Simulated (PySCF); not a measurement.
NMR data sheet: n,2-dimethylpropanamide

- Formula: C5H11NO
- SMILES: CNC(=O)C(C)C
- InChI: InChI=1S/C5H11NO/c1-4(2)5(7)6-3/h4H,1-3H3,(H,6,7)
- Point group of the computed structure: C1
- Degrees of unsaturation: 1
- Carbon signals: 4
- Proton signals: 4

Mapped SMILES: `[CH3:1][NH:2][C:3](=[O:4])[CH:5]([CH3:6])[CH3:7]` (H(Xn): hydrogen on atom n).

[PySCF: GFN2-xTB geometry; σ from GIAO-PBE0/pcSseg-1; a single conformation; one averaged value for each set of equivalent atoms; isolated molecule; relativity neglected]

Chemical shifts δ = σref − σ; TMS for 1H (σ = 31.72 ppm) and 13C (σ = 186.93 ppm); 15N (σ = 267.73 ppm) vs NH3; 17O (σ = 336.08 ppm) vs H2O, all at this level.

| carbon | δC, type | δH (multiplicity) | HMBC from (2–3 bonds) | span of the C tensor (ppm) |
| --- | --- | --- | --- | --- |
| C1 | 26.3, CH3 | 3.13 (d) | – | 56 |
| C3 | 176.7, C | – | H(C1), H(C5), H(C6)/H(C7) | 170 |
| C5 | 40.0, CH | 1.86 (sept) | H(C6)/H(C7) | 34 |
| C6/C7 | 21.9, CH3 | 1.15 (d) | H(C5), H(C6)/H(C7) | 37 |

Other nuclei:
```
atoms  nucleus                         environment  δ (ppm)  σ (ppm)
H(N2)       1H  hydrogen on an amide-type nitrogen     4.39    27.33
   N2      15N                 amide-type nitrogen    119.6    148.1
   O4      17O          amide-type carbonyl oxygen    379.7    -43.7
```

- Carbon types of the structure: 1 × C, 1 × CH, 3 × CH3, leaving 1 H on heteroatoms.
- δC 176.7: amide carbonyl carbon; it is a carbonyl in resonance with an O or N lone pair, the region of acids, esters and amides.
- δC 40.0: sp3 CH α to a carbonyl; α to the electron-withdrawing carbonyl group.
- δC 26.3: methyl carbon bonded to N; the inductive effect lowers its shielding.
- δC 21.9: methyl carbon; a saturated carbon with 1 carbon neighbour and no heteroatom attached.
- δH 1.86: hydrogen on an sp3 CH α to a carbonyl; α to C=O.

Exchangeable OH/NH protons stand at their gas-phase positions; hydrogen bonding in a real sample shifts them, mostly to higher δ. Amide-type NH protons are broadened by 14N but still split neighbouring CH signals. Shifts are as computed. Against solution values, carbons near 30 ppm lie about +3 ppm off and those near 130 ppm about +5 ppm (rms about the fit 2.1 ppm; single classes can miss by 10 ppm). Of 1328 compounds with measured shifts, 309 miss one by over three times the rms of a fit or turn the order of signals round; such compounds aren't used in these exercises. Signals without a measured value on file couldn't be tested in this way; 1H shifts scatter by 0.2 ppm about their fit, and single ones miss by 0.5 ppm. Hydrogen bonding in solution shields acid and N–H amide carbonyl oxygens by tens of ppm. Hydrogen bonding in solution deshields acid and N–H amide carbonyl carbons by as much as 10 ppm beyond these values. Unscaled 17O shifts of doubly bonded oxygen tend to come out too high, by tens of ppm or more. Experimental scales use liquid or dissolved standards, which lie at an offset from isolated NH3 (liquid NH3: subtract about 20 ppm) and H2O (liquid H2O: subtract about 36 ppm). No couplings were computed; multiplicities are counted from neighbouring protons, with m where these are inequivalent, close in shift, in a saturated or five-membered ring or joined by F or P, and br s for small geminal =CH2 splittings.

Timing: the PBE0/pcSseg-1 NMR shielding run behind this (18 atoms in its input) needed 12 s on one thread of AMD EPYC 9R45, with a peak memory of 0.78 GiB. The host was shared with other jobs.
